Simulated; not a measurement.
Reactions of C₂H₈OSi₂ (`CC[Si]O[SiH3]`).

Isolated molecules relaxed with PBE0-D4/def2-TZVP; ΔE leaves out vibrations. CCSD(T)/CBS adds triple-zeta CCSD(T) − MP2 to the extrapolated MP2 energy (def2 sets, frozen cores). This one scheme is used for every species. For Br, Ga, Ge outer-core shells are correlated without core-valence functions, which leaves a few kJ/mol of doubt a bond. Scalar relativity is left out up to krypton. One conformer a species, not always the lowest.

| reaction | MP2/CBS(def2) (kcal/mol) |
| --- | --- |
| `CC[Si]O[SiH3]` + HBr → `[SiH3]O[Si]Br` + `CC` | -41.5 |
| `CC[Si]O[SiH3]` + `N[SiH2]S` → `N[SiH2]S[SiH3]` + `CC[Si]O` | 6.1 |
| `CC[Si]O[SiH3]` + `C[O][GeH]([OH])[OH]` → `[OH][GeH]([OH])[O][SiH3]` + `CC[Si]OC` | -1.6 |
| `CC[Si]O[SiH3]` + H₂ → `[SiH]O[SiH3]` + `CC` | -3.4 |
| `CC[Si]O[SiH3]` + `[OH][Ga]([F])[F]` → `[F][Ga]([F])[O][SiH3]` + `CC[Si]O` | -0.5 |
| `CC[Si]O[SiH3]` + `S[SiH2]S` → `[SiH3]S[SiH2]S` + `CC[Si]O` | 6.0 |
| `CC[Si]O[SiH3]` → `O[Si]1([SiH3])CC1` | 18.8 |
| `CC[Si]O[SiH3]` + H₂O → `O[Si]O[SiH3]` + `CC` | -40.9 |
| `CC[Si]O[SiH3]` + H₂ → `CC[SiH]` + `O[SiH3]` | 34.4 |
| `CC[Si]O[SiH3]` + NH₃ → `CC[Si]N` + `O[SiH3]` | 6.6 |

Question: Give the CCSD(T)/CBS values in the same order. (Estimate.)

Answer: the program gave: -39.8, 7.0, -1.4, -5.0, -0.6, 7.0, 20.8, -40.2, 32.3, 7.1 kcal/mol.

Largest T1 diagnostic: 0.015, for `[OH][Ga]([F])[F]`.

Wall-clock times of runs on species here (2 to 13 atoms): PBE0-D4/def2-TZVP relaxation (23 runs), 0.15 to 58 s each on 2 to 4 threads, plus one NVIDIA H100 GPU for one of the runs; PBE0-D4/def2-TZVP vibrational analysis (19 runs), 0.15 s to 4.2 min each on 2 to 4 threads. They ran on various AMD EPYC, Arm Neoverse and Intel Xeon processors (where recorded). Some hosts and some GPUs were shared, so the times are rough. The program was a development build.
